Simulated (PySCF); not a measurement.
Ga2(mu-F)2(F)4 (F6Ga2), SMILES [F][Ga]([F])[F].[Ga]([F])([F])[F] (of the two monomers; the molecule is their bridged dimer), neutral, multiplicity 1.

Coordinates come from a B3LYP-D3(BJ)/def2-SVP optimisation. The isomer is the one that the SMILES or the coordinates give; other isomers of the formula were not compared.

Calculation: CAM-B3LYP/def2-TZVP (PySCF).

Symmetry labels are those of the subgroup D2h that the program uses (full group D2h).

Computed valence orbital energies around the gap with their symmetry:
```json
[
 {"orbital": "HOMO−7", "symmetry": "B3u", "energy (eV)": "-13.97"},
 {"orbital": "HOMO−6", "symmetry": "Ag", "energy (eV)": "-13.77"},
 {"orbital": "HOMO−5", "symmetry": "B2g", "energy (eV)": "-13.76"},
 {"orbital": "HOMO−4", "symmetry": "B1u", "energy (eV)": "-13.64"},
 {"orbital": "HOMO−3", "symmetry": "Au", "energy (eV)": "-13.60"},
 {"orbital": "HOMO−2", "symmetry": "B1g", "energy (eV)": "-13.57"},
 {"orbital": "HOMO−1", "symmetry": "B2u", "energy (eV)": "-13.51"},
 {"orbital": "HOMO", "symmetry": "B3g", "energy (eV)": "-13.50"},
 {"orbital": "LUMO", "symmetry": "Ag", "energy (eV)": "-1.71"},
 {"orbital": "LUMO+1", "symmetry": "B1u", "energy (eV)": "-0.31"},
 {"orbital": "LUMO+2", "symmetry": "B3u", "energy (eV)": "0.56"},
 {"orbital": "LUMO+3", "symmetry": "B2g", "energy (eV)": "1.91"}
]
```
